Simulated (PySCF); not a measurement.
## Core-level binding energies of Cu(CO)(OH)

Species: Cu(CO)(OH), CHCuO₂ (singlet state).
Geometry (PBE0-D3(BJ)/def2-SVP, Å), atoms numbered from 1 in this order:
```
atom  x, y, z in Å
Cu1   -0.060    0.154   -0.155
C2    -0.078    0.198    1.632
O3    -0.076    0.189    2.765
O4    -0.055    0.133   -1.916
H5     0.269   -0.674   -2.326
```

Level of theory: PySCF 2.14.0, delta-SCF UKS SCAN, pcX-2 on the ionised atom (unc-x2c-TZVPall on a metal), pcseg-1 elsewhere, spin-free X2C. Binding energies are ΔSCF values: E(core-ionised, relaxed orbitals) − E(ground state) at a fixed geometry, referred to the vacuum level.

Problem. List the computed XPS lines with their assignment.

Solution. 
| atom(s) | bonded to | level | binding energy (eV) | 2p1/2 (eV) | count |
| --- | --- | --- | --- | --- | --- |
| O4 | H and Cu | O 1s | 536.61 | – | 1 |
| Cu1 | O and C | Cu 2p3/2 | 939.92 | 960.57 | 1 |

Problem. Which photon wavelength matches the O 1s of O4 threshold?

Solution. λ = hc/E = 12398.42 eV Å / 536.61 eV = 23.105 Å.

The list is incomplete; no value stands for O 1s of O3 (hole states with ⟨S²⟩ of 1 or more are left out). Spin–orbit and ligand-field terms were added within each 2p shell after the spin-free SCF. 2p1/2 minus 2p3/2 (ligand field included): Cu 20.65 eV. Satellites of the metal's 2p lines aren't described. No level of carbon is listed. Isolated species at its PBE0-D3(BJ)/def2-SVP geometry, gas phase. Metal 2p energies of this one-determinant scheme are less reliable than its 1s energies.

Time and hardware: the PySCF run behind this (5 atoms in its input) needed 30 s (wall time) on one thread (processor not recorded).
